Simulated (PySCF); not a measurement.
Isomers of C5H12FNSi, mass 133.072 u with the commonest isotopes. Computed with PBE0/pcSseg-1 in PySCF (dipole) on a GFN2-xTB geometry, gas phase. One conformer each, none proved a minimum here; rigid rotors.

Question: Order these by rotational constant C, largest first.
A. `[CH2:1]=[N:2][SiH2:3][C@@H:4]([CH3:5])[CH2:6][CH2:7][F:8]` with C1–N2–Si3–C4 -121°, N2–Si3–C4–C5 170°, Si3–C4–C6–C7 71°, C4–C6–C7–F8 178°
B. `[CH3:1][C@@H:2]1[CH2:3][CH2:4][C@@H:5]1[NH:6][SiH2:7][F:8]` with C4–C5–N6–Si7 161°, C5–N6–Si7–F8 -49°, C1–C2–C3–C4 -105°, C2–C3–C4–C5 -12°, C3–C4–C5–N6 135°, C1–C2–C5–C4 104°
C. `[CH3:1]/[C:2]([CH2:3][NH2:4])=[C:5](/[SiH3:6])[CH2:7][F:8]` with C1–C2–C3–N4 150°, C2–C3–N4–H 168° and -71°, C2–C5–C7–F8 -152°
D. `[H]/[N:5]=[CH:4]/[C:2]([CH3:1])([CH3:3])[SiH2:6][CH2:7][F:8]` with C1–C2–C4–N5 123°, C1–C2–Si6–C7 -53°, C2–Si6–C7–F8 163°

Answer: D (949.7 MHz), C (898.8 MHz), B (840.1 MHz), A (751.6 MHz).

Question: Order these by rotational constant A, largest first.
A. `[CH3:1][CH2:2][N:3]([SiH2:4][F:5])[CH:6]1[CH2:7][CH2:8]1` with C1–C2–N3–Si4 -78°, C2–N3–Si4–F5 -162°, C2–N3–C6–C7 72°
B. `[CH2:1]=[N:2][SiH2:3][C@@H:4]([CH3:5])[CH2:6][CH2:7][F:8]` with C1–N2–Si3–C4 -121°, N2–Si3–C4–C5 170°, Si3–C4–C6–C7 71°, C4–C6–C7–F8 178°
C. `[CH3:1]/[C:2]([CH2:3][NH2:4])=[C:5](/[SiH3:6])[CH2:7][F:8]` with C1–C2–C3–N4 150°, C2–C3–N4–H 168° and -71°, C2–C5–C7–F8 -152°
D. `[CH3:1][C@@H:2]1[CH2:3][CH2:4][C@@H:5]1[NH:6][SiH2:7][F:8]` with C4–C5–N6–Si7 161°, C5–N6–Si7–F8 -49°, C1–C2–C3–C4 -105°, C2–C3–C4–C5 -12°, C3–C4–C5–N6 135°, C1–C2–C5–C4 104°
E. `[H]/[N:5]=[CH:4]/[C:2]([CH3:1])([CH3:3])[SiH2:6][CH2:7][F:8]` with C1–C2–C4–N5 123°, C1–C2–Si6–C7 -53°, C2–Si6–C7–F8 163°

Answer: D (3237 MHz), E (2589 MHz), C (1968 MHz), A (1809 MHz), B (1727 MHz).

Question: Order these by out-of-plane moment Σ m c² = (Ia + Ib − Ic)/2, smallest first.
A. `[CH2:1]=[N:2][SiH2:3][C@@H:4]([CH3:5])[CH2:6][CH2:7][F:8]` with C1–N2–Si3–C4 -121°, N2–Si3–C4–C5 170°, Si3–C4–C6–C7 71°, C4–C6–C7–F8 178°
B. `[H]/[N:5]=[CH:4]/[C:2]([CH3:1])([CH3:3])[SiH2:6][CH2:7][F:8]` with C1–C2–C4–N5 123°, C1–C2–Si6–C7 -53°, C2–Si6–C7–F8 163°
C. `[CH3:1][C@@H:2]1[CH2:3][CH2:4][C@@H:5]1[NH:6][SiH2:7][F:8]` with C4–C5–N6–Si7 161°, C5–N6–Si7–F8 -49°, C1–C2–C3–C4 -105°, C2–C3–C4–C5 -12°, C3–C4–C5–N6 135°, C1–C2–C5–C4 104°
D. `[CH3:1][CH2:2][N:3]([SiH2:4][F:5])[CH:6]1[CH2:7][CH2:8]1` with C1–C2–N3–Si4 -78°, C2–N3–Si4–F5 -162°, C2–N3–C6–C7 72°
E. `[CH3:1]/[C:2]([CH2:3][NH2:4])=[C:5](/[SiH3:6])[CH2:7][F:8]` with C1–C2–C3–N4 150°, C2–C3–N4–H 168° and -71°, C2–C5–C7–F8 -152°

Answer: E (24.52 u·Å²), A (26.59 u·Å²), D (27.15 u·Å²), C (43.52 u·Å²), B (73.69 u·Å²).

| SMILES | point group | Ia (u·Å²) | Ib (u·Å²) | Ic (u·Å²) | κ | μa (D) | μb (D) | μc (D) |
| --- | --- | --- | --- | --- | --- | --- | --- | --- |
| C[C@@H]1CC[C@@H]1N[SiH2]F | C1 | 156.11 | 532.48 | 601.54 | -0.91 | 1.71 | 1.36 | 0.89 |
| C=N[SiH2][C@@H](C)CCF | C1 | 292.71 | 432.91 | 672.43 | -0.15 | 2.87 | 0.74 | 1.41 |
| [H]/N=C/C(C)(C)[SiH2]CF | C1 | 195.22 | 484.30 | 532.14 | -0.89 | 3.96 | 1.41 | 1.55 |
| C/C(CN)=C(/[SiH3])CF | C1 | 256.85 | 354.50 | 562.31 | -0.01 | 4.24 | 2.21 | 0.56 |
| CCN([SiH2]F)C1CC1 | C1 | 279.33 | 311.41 | 536.43 | 0.57 | 2.20 | 0.24 | 0.22 |

Cost: 5 timed runs behind this (PBE0/pcSseg-1 NMR shielding; inputs of 20 atoms) needed 40 to 85 s of wall time each (median 68 s), on one thread of various Arm Neoverse processors. The hosts were shared, so the times are rough.
